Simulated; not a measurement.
The numbers below are computed, except where a source is named.
Fr45+, configuration [Kr] 4d6 (the NIST ground configuration). Code: a radial shooting solver on a logarithmic mesh with Libxc functionals. Model: Dirac Kohn-Sham, relativistic LDA (MacDonald-Vosko exchange, VWN5 correlation), spin-unpolarised, spherical densities, finite nucleus; open shells fill j = l - 1/2 first; Fermi nuclear charge, rms radius 5.6951 fm. Some entries of the table are withheld. Estimate them.

orbital,occ.,eigenvalue (Ry),<1/r> (bohr^-1),<r> (bohr)
1s1/2,2,-7530.660,110.7,0.01488
2s1/2,2,-1505.640,(1),0.06175
2p1/2,2,-1456.641,27.63,0.05033
2p3/2,4,-1245.999,21.30,0.05982
3s1/2,2,-485.8376,10.23,0.1591
3p1/2,2,(2),10.14,(3)
3p3/2,4,(4),8.481,(5)
3d3/2,4,(6),8.370,0.1436
3d5/2,6,(7),8.016,0.1485
4s1/2,2,-216.6253,4.785,0.3249
4p1/2,2,-206.8307,4.706,0.3206
4p3/2,4,-191.4108,4.136,0.3461
4d3/2,4,-175.9359,4.015,0.3338
4d5/2,2,-172.7319,3.894,0.3408
5s1/2,0,-121.5194,2.693,0.5640
5p1/2,0,(8),2.645,0.5661
5p3/2,0,(9),2.405,0.5995

Answer. 
(1) 2s1/2 <1/r> (bohr^-1): 27.68
(2) 3p1/2 eigenvalue (Ry): -463.7530
(3) 3p1/2 <r> (bohr): 0.1498
(4) 3p3/2 eigenvalue (Ry): -414.8684
(5) 3p3/2 <r> (bohr): 0.1662
(6) 3d3/2 eigenvalue (Ry): -379.3467
(7) 3d5/2 eigenvalue (Ry): -369.0491
(8) 5p1/2 eigenvalue (Ry): -116.8454
(9) 5p3/2 eigenvalue (Ry): -110.3418

Cost: the calculation behind this took 0.11 s (wall time) on one thread (processor not recorded).
